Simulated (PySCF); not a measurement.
# Finite-field polarisability of Al- (aluminium, charge -1)

[Ne] 3s2 3p2, high-spin 3P determinant. Calculation: PySCF 2.14, in aug-cc-pV(T+d)Z with one added diffuse shell each of s, p, d, f type (7s6p5d3f, 71 functions); the non-relativistic Hamiltonian (point nucleus). Frozen: [Ne]. Energy changes in a uniform field (μhartree):

```csv
axis,F (au),HF,MP2,CCSD,CCSD(T)
x,0.00089,-101.342,-101.905,-107.755,-112.559
x,0.00178,-409.560,-413.464,-437.616,-457.933
y,0.00055,-100.448,-98.839,-103.113,-107.306
y,0.0011,-421.331,-399.153,-424.111,-440.728
```

By symmetry the remaining axis equals y.

Problem. Derive α along x at CCSD(T) from the two fields.

Solution. With ΔE = −αF²/2 − γF⁴/24, α = −(16 ΔE(F) − ΔE(2F))/(6F²) = 282.6 bohr³.

Problem. And the mean polarisability at each level?

Solution. The components xx, yy, zz at CCSD(T) are 282.6, 703.1, 703.1, the third axis being equal by symmetry to one of the two computed. Means: HF 520.6, MP2 519.6, CCSD 540.4, CCSD(T) 562.9 bohr³.
